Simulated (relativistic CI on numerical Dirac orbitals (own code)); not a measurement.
# Mt V: q coefficients and field-shift factors

Calculated at this level of theory: Dirac-Coulomb-Breit CI, KLI orbitals optimised for each configuration, valence Slater integrals scaled by 0.85, P86 correlation energy added to each configuration, derivatives by finite differences, QED left out (own radial code, finite nucleus).

CI space (outside the closed core [Rn] 5f14): 6d5, 6d4 7s, 6d3 7s2, 6d4 7p, 6d3 7s 7p, 6d4 7d. Levels of other configurations are missing.

With x = (α/α₀)² − 1 an excitation energy changes as ω = ω₀ + qx; K = 2q/ω₀ is the relative enhancement. Terms are leading LS components, so labels can repeat. The field-shift factor is F = δν/δ⟨r²⟩ for the transition from the lowest level.

Lowest level 6d5 6S_5/2.

```csv
Level,ω₀ (cm⁻¹),q (cm⁻¹),K,F (GHz/fm²)
6d4 7s 4P_1/2,11421.4,-144600,-25.3,889
6d5 6S_5/2,12725.9,1691,0.266,33.1
6d5 4P_3/2,18983.7,-44930,-4.73,343
6d5 4G_7/2,21391.5,2550,0.238,49.2
6d5 4D_5/2,24013.1,-11030,-0.918,154
6d5 4G_11/2,24326.1,9679,0.796,7.3
6d4 7s 6D_3/2,24410.9,-120600,-9.88,839
6d5 4G_9/2,25773.3,4894,0.38,46.3
6d5 4P_1/2,25842.7,-48910,-3.78,397
6d5 2F_7/2,29165.8,-40750,-2.79,336
6d4 7s 6D_5/2,30040.8,-133500,-8.89,1020
6d5 2D_5/2,31247.0,-17600,-1.13,180
6d5 2D_3/2,32506.1,-34630,-2.13,320
6d4 7s 4F_9/2,33667.4,-110700,-6.58,799
6d4 7s 6D_7/2,34376.8,-92090,-5.36,697
6d5 4D_1/2,35679.6,-29890,-1.68,332
6d5 4D_7/2,37388.0,-24880,-1.33,302
6d5 4P_3/2,39007.1,-33050,-1.69,369
6d5 2I_11/2,39610.0,16430,0.829,53.5
6d5 2F_5/2,40236.0,-16580,-0.824,266
6d4 7s 2P_1/2,41058.6,-95140,-4.63,676
6d5 2G_9/2,41747.4,-37410,-1.79,391
6d4 7s 4H_7/2,42270.5,-85450,-4.04,644
```

At this charge configurations can still be misplaced by up to about 7 % of their energy. Levels and lines within the n = 5 or 6 shells can be off by up to 10 % or somewhat more, and those that change n by about 2 %, since core polarisation is missing.
